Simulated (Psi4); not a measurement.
C3H7O2, doublet, geometry from GFN2-xTB. Base run: PBE0/6-31G (Psi4 1.11).

Psi4 was given this input:
```
memory 2 GB

molecule mol {
0 2
  C     1.990232    0.404673    0.012285
  O     1.123079   -0.622638   -0.398457
  C    -0.167688   -0.238057   -0.674889
  C    -1.053511   -0.054876    0.661831
  O    -2.241623    0.370929    0.357930
  H     2.004153    1.227319   -0.710778
  H     1.693747    0.801510    0.991523
  H     2.981302   -0.037507    0.091200
  H    -0.641156   -1.045567   -1.234945
  H    -0.231553    0.705857   -1.227818
  H    -1.015250   -1.018851    1.206866
  H    -0.457099    0.710468    1.212802
}

set basis 6-31g
set reference uks

energy('pbe0')
print_variables()
```

Each row names what was changed in the base input (with any setting that the change needs).

```csv
change,ΔE vs base (µEh),SCF cycles,grid points,basis functions,outcome
base,0.0,11,254800,59,converged
dft_radial_points = 99,-0.1,11,334903,59,converged
damping_percentage = 50,-,-,-,59,not converged
dft_pruning_scheme = robust,0.0,11,174002,59,converged
d_convergence = 1e-10,-0.1,22,254800,59,converged
cholesky_tolerance = 1e-6 (with scf_type cd),20.1,11,254800,59,converged
scf_type = disk_df,0.0,11,254800,59,converged
ints_tolerance = 1e-8,0.0,11,254800,59,converged
guess = modhuckel,-0.1,19,254800,59,converged
basis_guess = sto-3g,-0.1,13,254800,59,converged
guess = sadno,-0.1,19,254800,59,converged
guess = huckel,-0.1,18,254800,59,converged
basis_guess = true,-0.1,11,254800,59,converged
```

Open shells are given as the SCF converged; they aren't shown to be the lowest states, and a large step between rows can be another state.
